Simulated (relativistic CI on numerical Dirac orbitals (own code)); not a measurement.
## Forbidden lines of Ds92+

Calculated at this level of theory: Dirac-Coulomb-Breit CI, orbitals from a KLI potential per configuration, a model potential for QED, unscaled Slater integrals (own radial code, finite nucleus).

CI space (outside the closed core [Ne]): 3s2 3p6, 3s2 3p5 3d, 3s 3p6 3d, 3s2 3p5 4s, 3s2 3p5 4p, 3s2 3p5 4d, 3s2 3p5 4f, 3s 3p6 4s, 3p6 3d2, 3p5 3d3, 3p5 3d2 4s, 3p5 3d2 4p, 3p5 3d2 4d, 3p5 3d2 4f, 3p6 3d 4s, 3p5 3d 4s2, 3p5 3d 4s 4p, 3p5 3d 4s 4d, 3p5 3d 4s 4f. Double excitations out of closed p, d and f shells are left out; levels of such configurations are missing from the list, as are those of other unlisted configurations, and high levels can miss mixing partners.

| λ vac (Å) | Lower | Upper | Type | A (s⁻¹) | E lower (Ry) | E upper (Ry) |
| --- | --- | --- | --- | --- | --- | --- |
| 1.8482 | 3s2 3p5 3d 3P°_1 [3] | 3s2 3p5 4d 3D°_3 [35] | E2 | 8.15e+10 | 31.131 | 524.199 |
| 1.8484 | 3s2 3p5 3d 3F°_3 [4] | 3s2 3p5 4d 3D°_3 [35] | E2 | 8.68e+10 | 31.197 | 524.199 |
| 1.8514 | 3s2 3p5 3d 3F°_3 [4] | 3s2 3p5 4d 3F°_4 [32] | E2 | 1.42e+11 | 31.197 | 523.413 |
| 1.8524 | 3s2 3p5 3d 3D°_2 [5] | 3s2 3p5 4d 1D°_2 [33] | E2 | 1.05e+11 | 31.827 | 523.769 |
| 1.8537 | 3s2 3p5 3d 3D°_2 [5] | 3s2 3p5 4d 3F°_4 [32] | E2 | 5.64e+10 | 31.827 | 523.413 |
| 1.9116 | 3s2 3p5 3d 3D°_2 [5] | 3s2 3p5 4d 3P°_0 [26] | E2 | 7.04e+11 | 31.827 | 508.521 |
| 1.9893 | 3s2 3p5 3d 3F°_4 [6] | 3s2 3p5 4d 3D°_3 [35] | E2 | 2.55e+11 | 66.105 | 524.199 |
| 1.9926 | 3s2 3p5 3d 1D°_2 [7] | 3s2 3p5 4d 3D°_3 [35] | E2 | 2.51e+11 | 66.881 | 524.199 |
| 1.9927 | 3s2 3p5 3d 3F°_4 [6] | 3s2 3p5 4d 3F°_4 [32] | E2 | 5.12e+11 | 66.105 | 523.413 |
| 1.9983 | 3s2 3p5 3d 3D°_3 [8] | 3s2 3p5 4d 3D°_3 [35] | E2 | 1.86e+11 | 68.184 | 524.199 |
| 2.0002 | 3s2 3p5 3d 3D°_3 [8] | 3s2 3p5 4d 1D°_2 [33] | E2 | 3.48e+11 | 68.184 | 523.769 |
| 2.0018 | 3s2 3p5 3d 3D°_3 [8] | 3s2 3p5 4d 3F°_4 [32] | E2 | 1.91e+11 | 68.184 | 523.413 |
| 2.0160 | 3s2 3p5 3d 1P°_1 [9] | 3s2 3p5 4d 1D°_2 [33] | E2 | 2.46e+11 | 71.758 | 523.769 |
| 2.4216 | 3s2 3p5 3d 3P°_1 [3] | 3s2 3p5 4s 3P°_2 [18] | E2 | 1.08e+11 | 31.131 | 407.443 |
| 2.4220 | 3s2 3p5 3d 3F°_3 [4] | 3s2 3p5 4s 3P°_2 [18] | E2 | 1.08e+11 | 31.197 | 407.443 |
| 2.4261 | 3s2 3p5 3d 3D°_2 [5] | 3s2 3p5 4s 3P°_2 [18] | E2 | 1.34e+11 | 31.827 | 407.443 |
| 2.6697 | 3s2 3p5 3d 3F°_4 [6] | 3s2 3p5 4s 3P°_2 [18] | E2 | 2.80e+11 | 66.105 | 407.443 |
| 2.6861 | 3s2 3p5 3d 3D°_3 [8] | 3s2 3p5 4s 3P°_2 [18] | E2 | 1.25e+11 | 68.184 | 407.443 |
| 4.6705 | 3s2 3p5 3d 3F°_4 [6] | 3s2 3p5 3d 3F°_3 [15] | M1 | 9.28e+10 | 66.105 | 261.217 |
| 4.7149 | 3s2 3p5 3d 3F°_3 [4] | 3s2 3p5 3d 3F°_2 [10] | M1 | 9.96e+10 | 31.197 | 224.469 |

Terms are leading LS components. Brackets give the number of a level in order of energy, since labels repeat. The list gives strong lines, with weight on those to low levels, among the lowest 200 of 1944 levels, so that lines to higher ones, which can be the strongest, are missing. Levels whose partners in the same complex of configurations lie outside the list can be far off, and so can their lines. Rates are taken at the computed energies, electric ones in the length gauge.

At this charge energies of transitions that change n are usually good to better than 1 %, and those within a shell (Δn = 0) to a few per cent.

LS names give the leading component of a level, which can be under half, so a name can repeat, a term be missing and a line seem to break the LS rules.

The calculation behind this took 1.4 s of wall time on one thread of Arm Neoverse V2. The host was shared, so the time is rough.
